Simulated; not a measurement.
`N#CO[SiH3]` + `CO[AsH2]` → `CO[AsH][SiH3]` + `N#CO`  (ligand exchange at the Si–O bond)

Calculated with an electronic-structure code (gas phase, PBE0-D4/def2-TZVP geometries, no zero-point term in ΔE). CCSD(T)/CBS adds triple-zeta CCSD(T) − MP2 to the extrapolated MP2 energy (def2 sets, frozen cores). This one scheme is used for every species. Functionals use def2-TZVPP. B3LYP here is the variant with VWN-RPA as its local correlation; programs differ in this. For As outer-core shells are correlated without core-valence functions, which leaves a few kJ/mol of doubt a bond. Scalar relativity is left out up to krypton. Each species was taken in one conformer, which may not be the lowest.

```json
{"species": "`N#CO[SiH3]`", "B3LYP-D4 energy (Eh)": "-459.48233"}
{"species": "`CO[AsH2]`", "B3LYP-D4 energy (Eh)": "-2352.29944"}
{"species": "`CO[AsH][SiH3]`", "B3LYP-D4 energy (Eh)": "-2643.03713"}
{"species": "`N#CO`", "B3LYP-D4 energy (Eh)": "-168.71604"}
```

Task: Work out ΔE.

Result: ΔE = (-2643.03713) + (-168.71604) − (-459.48233) − (-2352.29944) = 0.02860 Eh = +0.78 eV. CCSD(T)/CBS gives +0.78 eV.

Largest T1 diagnostic among the species: 0.014.

The D4 term adds −0.03 eV with B3LYP and −0.02 eV with PBE0; it sums over pairs of atoms, weighted by their polarisabilities, and B3LYP, whose exchange is more repulsive, gets the larger term. Leaving LDA and LC-ωPBE aside and taking each functional with its dispersion term where it has one, the values, not all of them listed here, spread over 0.28 eV, from PBE-D4 to BHLYP-D4. From BLYP to BHLYP (50 % exact exchange), in def2-TZVPP and without D4, ΔE moves by +0.13 eV.

Wall times of runs on species here (4 to 11 atoms): PBE-D4/def2-TZVPP single point (4 runs), 2 to 5.5 s each; BHLYP-D4/def2-TZVPP single point (4 runs), 1.6 to 10 s each; PBE0-D4/def2-TZVP relaxation (4 runs), 17 s to 2.6 min each; PBE0-D4/def2-TZVP vibrational analysis (4 runs), 22 s to 13 min each. They ran on 2 threads of AMD EPYC 7R13 or Arm Neoverse V1 (where recorded). Some hosts were shared, and the program was a development build.
